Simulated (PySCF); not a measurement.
Ligand series L-Ag-X. Isolated molecules, 0 K electronic values unless said otherwise. One relaxed conformer stands for each flexible species; it need not be the lowest. Multiplicities are imposed; where one is given, others were not computed.

All values below come from B3LYP-D3(BJ)/def2-TZVP // r2SCAN-D4/def2-SVP (PySCF). All candidates: neutral, multiplicity 1. B3LYP has the VWN-RPA correlation part, as in Gaussian. 

* **LUMO**: -1.78 eV
* **HOMO–LUMO gap**: 4.64 eV
* **HOMO**: -6.42 eV

Task: Say which member has these values.
A. [Ag(C2H4)(OH)]
B. [Ag(CO)(CN)]
C. [Ag(CNH)(H)]
D. [Ag(NH3)(OH)]

Result: A, [Ag(C2H4)(OH)]. The others give [Ag(CNH)(H)]: -1.60 eV, 4.45 eV, -6.05 eV; [Ag(NH3)(OH)]: -1.15 eV, 4.55 eV, -5.69 eV; [Ag(CO)(CN)]: -3.35 eV, 4.93 eV, -8.28 eV
